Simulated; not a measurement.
Relaxation of GeH3(iBu) (start shape: seesaw, trans H/H). Method: PBE0/def2-TZVP, restricted.

Input:
```yaml
crystal:
  periodic: [false, false, false]
  atoms:
    - { symbol: Ge, position_ang: [1.0899, -1.4248, 1.124] }
    - { symbol: C, position_ang: [0.1021, 0.286, 1.124] }
    - { symbol: C, position_ang: [-0.4918, 0.7412, -0.2078] }
    - { symbol: C, position_ang: [-1.708, -0.1023, -0.5759] }
    - { symbol: C, position_ang: [0.5528, 0.6825, -1.3165] }
    - { symbol: H, position_ang: [2.5883, -1.4248, 1.124] }
    - { symbol: H, position_ang: [1.0899, -1.4248, -0.3717] }
    - { symbol: H, position_ang: [1.0899, -1.4248, 2.621] }
    - { symbol: H, position_ang: [0.7944, 1.0498, 1.4916] }
    - { symbol: H, position_ang: [-0.6959, 0.2146, 1.8684] }
    - { symbol: H, position_ang: [-0.8208, 1.7822, -0.0977] }
    - { symbol: H, position_ang: [-1.433, -1.1532, -0.6314] }
    - { symbol: H, position_ang: [-2.1072, 0.1975, -1.542] }
    - { symbol: H, position_ang: [-2.4919, 0.0102, 0.1663] }
    - { symbol: H, position_ang: [0.8002, -0.3577, -1.5385] }
    - { symbol: H, position_ang: [1.464, 1.1978, -1.0121] }
    - { symbol: H, position_ang: [0.1772, 1.1504, -2.2258] }
basis:
  gaussian: { orbitals: def2-TZVP }
hamiltonian:
  xc: pbe0
magnetization:
  spin_polarized: false
relax:
  f_tol: 0.004
  max_steps: 150
  escape_saddle: false
```

Output:

```
[...]
integrals: 0.21 GiB planned
1649 factors; their error is unknown
mean field: 1.84 GiB planned
mean field -60851.13007050 eV, -2236.2377837133 hartree, gradient 1.1e-5 eV, S^2 0.000000; 0 other end points of the search recorded, 0 dependent functions left out
the calculation of the forces begins
reference -60851.13010775 eV, -2236.2377850823 hartree; 34, 34 occupied and 210, 210 virtual orbitals, 1649 factors
relax step  25: F+E_penalty+E_count = -60851.13007050 eV  Δ(F+E_penalty+E_count) = -2.472e-5 eV  max|allowed force component| = 2.229e-2 eV/Å  Δτ_max = 0.0786 Å  (30 SCF iters, accepted)
these checks for a lower state are left out or cut short: starts, cluster_reference, orbital_swaps, neighbouring_geometries, increment
integrals: 0.21 GiB planned
1649 factors; their error is unknown
mean field: 1.85 GiB planned
mean field evaluation 192: about -60851.1301 eV, gradient 3.3e-4 eV
mean field -60851.13012409 eV, -2236.2377856828 hartree, gradient 1.1e-5 eV, S^2 0.000000; 0 other end points of the search recorded, 0 dependent functions left out
the calculation of the forces begins
reference -60851.13016134 eV, -2236.2377870517 hartree; 34, 34 occupied and 210, 210 virtual orbitals, 1649 factors
relax step  26: F+E_penalty+E_count = -60851.13012409 eV  Δ(F+E_penalty+E_count) = -5.359e-5 eV  max|allowed force component| = 6.552e-3 eV/Å  Δτ_max = 0.0146 Å  (31 SCF iters, accepted)
these checks for a lower state are left out or cut short: starts, cluster_reference, orbital_swaps, neighbouring_geometries, increment
integrals: 0.21 GiB planned
1649 factors; their error is unknown
mean field: 1.84 GiB planned
mean field -60851.13014339 eV, -2236.2377863920 hartree, gradient 1.1e-5 eV, S^2 0.000000; 0 other end points of the search recorded, 0 dependent functions left out
the calculation of the forces begins
reference -60851.13018063 eV, -2236.2377877608 hartree; 34, 34 occupied and 210, 210 virtual orbitals, 1649 factors
relax step  27: F+E_penalty+E_count = -60851.13014339 eV  Δ(F+E_penalty+E_count) = -1.930e-5 eV  max|allowed force component| = 2.069e-3 eV/Å  Δτ_max = 0.0089 Å  (32 SCF iters, accepted)
these checks for a lower state are left out or cut short: starts, cluster_reference, orbital_swaps, neighbouring_geometries, increment
integrals: 0.21 GiB planned
1649 factors; their error is unknown
mean field: 1.84 GiB planned
mean field -60851.13017021 eV, -2236.2377873779 hartree, gradient 1.1e-5 eV, S^2 0.000000; 0 other end points of the search recorded, 0 dependent functions left out
the calculation of the forces begins
reference -60851.13020746 eV, -2236.2377887467 hartree; 34, 34 occupied and 210, 210 virtual orbitals, 1649 factors
relax step  28: F+E_penalty+E_count = -60851.13017021 eV  Δ(F+E_penalty+E_count) = -2.683e-5 eV  max|allowed force component| = 4.303e-3 eV/Å  Δτ_max = 0.0381 Å  (31 SCF iters, accepted)
these checks for a lower state are left out or cut short: starts, cluster_reference, orbital_swaps, neighbouring_geometries, increment
integrals: 0.21 GiB planned
1649 factors; their error is unknown
mean field: 1.85 GiB planned
mean field -60851.13017948 eV, -2236.2377877186 hartree, gradient 1.1e-5 eV, S^2 0.000000; 0 other end points of the search recorded, 0 dependent functions left out
the calculation of the forces begins
reference -60851.13021672 eV, -2236.2377890869 hartree; 34, 34 occupied and 210, 210 virtual orbitals, 1649 factors
relax step  29: F+E_penalty+E_count = -60851.13017948 eV  Δ(F+E_penalty+E_count) = -9.269e-6 eV  max|allowed force component| = 7.476e-3 eV/Å  Δτ_max = 0.0334 Å  (31 SCF iters, accepted)
these checks for a lower state are left out or cut short: starts, cluster_reference, orbital_swaps, neighbouring_geometries, increment
integrals: 0.21 GiB planned
1649 factors; their error is unknown
mean field: 1.84 GiB planned
mean field -60851.13018448 eV, -2236.2377879023 hartree, gradient 1.1e-5 eV, S^2 0.000000; 0 other end points of the search recorded, 0 dependent functions left out
the calculation of the forces begins
reference -60851.13022172 eV, -2236.2377892707 hartree; 34, 34 occupied and 210, 210 virtual orbitals, 1649 factors
relax step  30: F+E_penalty+E_count = -60851.13018448 eV  Δ(F+E_penalty+E_count) = -5.001e-6 eV  max|allowed force component| = 4.753e-3 eV/Å  Δτ_max = 0.0040 Å  (32 SCF iters, accepted)
these checks for a lower state are left out or cut short: starts, cluster_reference, orbital_swaps, neighbouring_geometries, increment
integrals: 0.21 GiB planned
1649 factors; their error is unknown
mean field: 1.84 GiB planned
mean field evaluation 224: about -60850.8855 eV, gradient 5.6e-1 eV
mean field -60851.13018605 eV, -2236.2377879600 hartree, gradient 1.1e-5 eV, S^2 0.000000; 0 other end points of the search recorded, 0 dependent functions left out
the calculation of the forces begins
reference -60851.13022329 eV, -2236.2377893283 hartree; 34, 34 occupied and 210, 210 virtual orbitals, 1649 factors
relax step  31: F+E_penalty+E_count = -60851.13018605 eV  Δ(F+E_penalty+E_count) = -1.570e-6 eV  max|allowed force component| = 1.025e-3 eV/Å  Δτ_max = 0.0011 Å  (32 SCF iters, accepted)
these checks for a lower state are left out or cut short: starts, cluster_reference, orbital_swaps, neighbouring_geometries, increment
integrals: 0.21 GiB planned
1649 factors; their error is unknown
mean field: 1.85 GiB planned
mean field -60851.13018704 eV, -2236.2377879962 hartree, gradient 1.1e-5 eV, S^2 0.000000; 0 other end points of the search recorded, 0 dependent functions left out
the calculation of the forces begins
reference -60851.13022427 eV, -2236.2377893644 hartree; 34, 34 occupied and 210, 210 virtual orbitals, 1649 factors
relax step  32: F+E_penalty+E_count = -60851.13018704 eV  Δ(F+E_penalty+E_count) = -9.836e-7 eV  max|allowed force component| = 6.361e-4 eV/Å  Δτ_max = 0.0056 Å  (32 SCF iters, accepted)
these checks for a lower state are left out or cut short: starts, cluster_reference, orbital_swaps, neighbouring_geometries, increment
integrals: 0.21 GiB planned
1649 factors; their error is unknown
mean field: 1.84 GiB planned
mean field -60851.13018769 eV, -2236.2377880203 hartree, gradient 1.1e-5 eV, S^2 0.000000; 0 other end points of the search recorded, 0 dependent functions left out
the calculation of the forces begins
reference -60851.13022492 eV, -2236.2377893883 hartree; 34, 34 occupied and 210, 210 virtual orbitals, 1649 factors
relax step  33: F+E_penalty+E_count = -60851.13018769 eV  Δ(F+E_penalty+E_count) = -6.566e-7 eV  max|allowed force component| = 5.736e-4 eV/Å  Δτ_max = 0.0085 Å  (32 SCF iters, accepted)
integrals: 0.21 GiB planned
1649 factors; their error is unknown
mean field: 1.84 GiB planned
mean field evaluation 256: about -60850.8863 eV, gradient 6.9e-1 eV
mean field -60851.13018769 eV, -2236.2377880203 hartree, gradient 1.1e-5 eV, S^2 0.000000; 1 other end points of the search recorded, 0 dependent functions left out
the calculation of the forces begins
reference -60851.13022492 eV, -2236.2377893883 hartree; 34, 34 occupied and 210, 210 virtual orbitals, 1649 factors
Total energy: -60851.13022492 eV, -2236.2377893883 hartree
Atom 0 at     1.042988    -1.377768     1.224133 Å, force    -0.000144    -0.000337    -0.000236 eV/Å
Atom 1 at     0.110823     0.353634     1.119747 Å, force     0.000048     0.000028     0.000123 eV/Å
Atom 2 at    -0.470606     0.782975    -0.228999 Å, force     0.000012    -0.000128     0.000026 eV/Å
Atom 3 at    -1.556767    -0.165413    -0.716916 Å, force    -0.000280    -0.000174    -0.000019 eV/Å
Atom 4 at     0.606910     0.971906    -1.287546 Å, force     0.000195     0.000083     0.000129 eV/Å
Atom 5 at     2.270132    -1.438240     0.295858 Å, force    -0.000534    -0.000160     0.000574 eV/Å
Atom 6 at     0.119594    -2.560271     0.877338 Å, force     0.000535     0.000492     0.000004 eV/Å
Atom 7 at     1.532922    -1.566646     2.672248 Å, force    -0.000054     0.000084    -0.000505 eV/Å
Atom 8 at     0.827635     1.102719     1.471740 Å, force     0.000005    -0.000020    -0.000012 eV/Å
Atom 9 at    -0.683870     0.312469     1.871841 Å, force     0.000072     0.000097    -0.000027 eV/Å
Atom 10 at    -0.942176     1.761753    -0.066473 Å, force     0.000130    -0.000113    -0.000021 eV/Å
Atom 11 at    -1.148476    -1.155020    -0.942981 Å, force    -0.000062     0.000351    -0.000045 eV/Å
Atom 12 at    -2.024129     0.213354    -1.629453 Å, force     0.000002    -0.000048     0.000218 eV/Å
Atom 13 at    -2.341466    -0.294543     0.033307 Å, force     0.000396    -0.000050    -0.000212 eV/Å
Atom 14 at     1.093148     0.023258    -1.533933 Å, force    -0.000040     0.000173     0.000126 eV/Å
Atom 15 at     1.382969     1.663593    -0.949078 Å, force    -0.000304    -0.000124    -0.000126 eV/Å
Atom 16 at     0.180470     1.372042    -2.210934 Å, force     0.000024    -0.000155     0.000005 eV/Å
Dipole moment:    -0.104247     0.183563    -0.030927 e Å
```

Vibrations at the relaxed geometry, end of the output:

```
Atom 10 at    -0.942176     1.761753    -0.066473 Å, force     0.000109    -0.000205    -0.000187 eV/Å
Atom 11 at    -1.148476    -1.155020    -0.942981 Å, force    -0.000887    -0.000183    -0.000268 eV/Å
Atom 12 at    -2.024129     0.213354    -1.629453 Å, force    -0.000113    -0.000102     0.000300 eV/Å
Atom 13 at    -2.341466    -0.294543     0.033307 Å, force     0.000401    -0.000100    -0.000178 eV/Å
Atom 14 at     1.093148     0.023258    -1.533933 Å, force     0.000407     0.000350    -0.000395 eV/Å
Atom 15 at     1.382969     1.663593    -0.949078 Å, force    -0.000276    -0.000259     0.000029 eV/Å
Atom 16 at     0.180470     1.372042    -2.210934 Å, force     0.000168     0.000036    -0.000054 eV/Å
Dipole moment:    -0.104250     0.183565    -0.030919 e Å
Vibrations: 25.58 127.94 158.82 238.10 251.37 347.31 360.98 444.39 486.95 513.78 663.44 803.61 818.37 838.52 888.50 895.17 927.00 974.29 989.54 1066.33 1074.23 1208.30 1236.40 1251.38 1353.28 1364.65 1398.24 1411.60 1445.43 1476.14 1484.51 1496.15 1499.17 2142.00 2143.09 2143.75 3007.18 3038.45 3041.72 3048.96 3093.99 3109.26 3113.94 3116.26 3118.59 cm⁻¹, zero-point energy 3.944970 eV
```

Outcome: the intended bonds are there, in a shape that is tetrahedral; minimum. Bonds are judged by distance (1.2 times the sum of covalent radii, 1.32 for bridging hydrogen, 1.5 where pieces are held stiffly; atoms across a flat four-ring of two O, N, S or halogen bridges, and doubly bridged s-block atoms, are not joined).
